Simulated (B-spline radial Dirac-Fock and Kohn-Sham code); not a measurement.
Electron momentum distribution of Po³¹⁺: Compton profiles

System: polonium as Po³¹⁺, [Kr] 4d10 4f7.

Calculated with an atomic code on a B-spline grid, using the impulse approximation on relativistic Hartree-Fock (Dirac-Fock) wave functions, averaged over the configuration. pz is in atomic units of momentum; subshell profiles are per electron, for a selection of subshells; open shells are spread over both j values by their weights.

```
 pz   J total   J 3p3/2   J 4s1/2   J 4f7/2
  0     2.575    0.0423     0.127    0.0496
0.5     2.569    0.0423     0.124    0.0496
0.6     2.566    0.0423     0.123    0.0496
0.8     2.559    0.0423     0.120    0.0496
  1     2.549    0.0423     0.116    0.0496
1.2     2.538    0.0422     0.112    0.0496
1.4     2.524    0.0422     0.107    0.0496
1.6     2.508    0.0422     0.101    0.0496
1.8     2.490    0.0422    0.0956    0.0496
  2     2.469    0.0422    0.0895    0.0496
2.5     2.407    0.0420    0.0737    0.0496
  3     2.330    0.0418    0.0586    0.0495
  4     2.133    0.0409    0.0342    0.0489
  5     1.891    0.0393    0.0204    0.0471
  7     1.387    0.0338    0.0142    0.0387
 10    0.8518    0.0220    0.0113    0.0213
 15    0.4483   0.00685   0.00233   0.00532
 20    0.2601   0.00225   0.00141   0.00121
 30    0.1031   0.00173  0.000619  7.64e-05
 40   0.04861   0.00107  0.000113  7.21e-06
 60   0.01567  0.000234  4.37e-05    < 1e-6
100  0.003457  1.43e-05  1.88e-05    < 1e-6
```

J(0) = 2.575. The 4d5/2 subshell gives the largest part, 15 %.

Mean momentum ⟨p⟩ by subshell (a.u.): 1s1/2 94.3, 2s1/2 33.6, 2p1/2 44.0, 2p3/2 37.2, 3s1/2 16.9, 3p1/2 20.2, 3p3/2 18.1, 3d3/2 21.8, 3d5/2 21.1, 4s1/2 9.34, 4p1/2 10.5, 4p3/2 9.74, 4d3/2 11.0, 4d5/2 10.7, 4f5/2 11.8, 4f7/2 11.7.
